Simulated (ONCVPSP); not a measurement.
**Pseudopotential generation for europium: ONCV, PBEsol, scalar-relativistic.**

The input file (ONCVPSP 4.0.1):

```
# ATOM AND REFERENCE CONFIGURATION
# atsym  z   nc   nv     iexc    psfile
  Eu 63.00   10    3  -116133      upf
#
#   n    l    f
    1    0    2.00
    2    0    2.00
    2    1    6.00
    3    0    2.00
    3    1    6.00
    3    2   10.00
    4    0    2.00
    4    1    6.00
    4    2   10.00
    5    0    2.00
    4    3    7.00
    5    1    6.00
    6    0    2.00
#
# PSEUDOPOTENTIAL AND OPTIMIZATION
# lmax
    3
#
#   l,   rc,      ep,       ncon, nbas, qcut
    0    2.75    0.00    4    9    2.30
    1    2.50    0.00    4    8    5.30
    2    2.70    0.05    4    7    3.70
    3    0.80    0.00    3    8   21.20
#
# LOCAL POTENTIAL
# lloc, lpopt,  rc(5),   dvloc0
    4    5    0.50   -1.00
#
# VANDERBILT-KLEINMAN-BYLANDER PROJECTORs
# l, nproj, debl
    0    3    2.00
    1    2    1.10
    2    3    1.70
    3    2    1.10
#
# MODEL CORE CHARGE
# icmod, fcfact, rcfact
    3    4.00    1.75
#
# LOG DERIVATIVE ANALYSIS
# epsh1, epsh2, depsh
   -2.00    5.00    0.02
#
# OUTPUT GRID
# rlmax, drl
    6.00    0.01
#
# TEST CONFIGURATIONS
# ncnf
    4
# nvcnf
#   n    l    f
    3
    4    3    7.00
    5    1    6.00
    6    0    1.00
#
    3
    4    3    7.00
    5    1    6.00
    6    0    0.00
#
    3
    4    3    6.00
    5    1    6.00
    6    0    0.00
#
    4
    4    3    7.00
    5    1    6.00
    6    0    1.00
    5    2    1.00
#
```

Command:

```bash
oncvpsp.x < Eu.dat > Eu.out
```

Resulting log (shortened: citation, most of the input echo, consistency checks and plot data are left out):

```
ONCVPSP  (Optimized Norm-Conservinng Vanderbilt PSeudopotential)
scalar-relativistic version 4.0.1

LXC   Exchange
LXC     Perdew, Burke & Ernzerhof SOL (GGA)
LXC   Correlation
LXC     Perdew, Burke & Ernzerhof SOL (GGA)

sratom123: lschfb convergence ERROR n,l,iter=   4   3   4
```

The run stopped because the all-electron bound-state solver failed for one shell.

The run took about 0.06 s on one core of a shared server CPU.
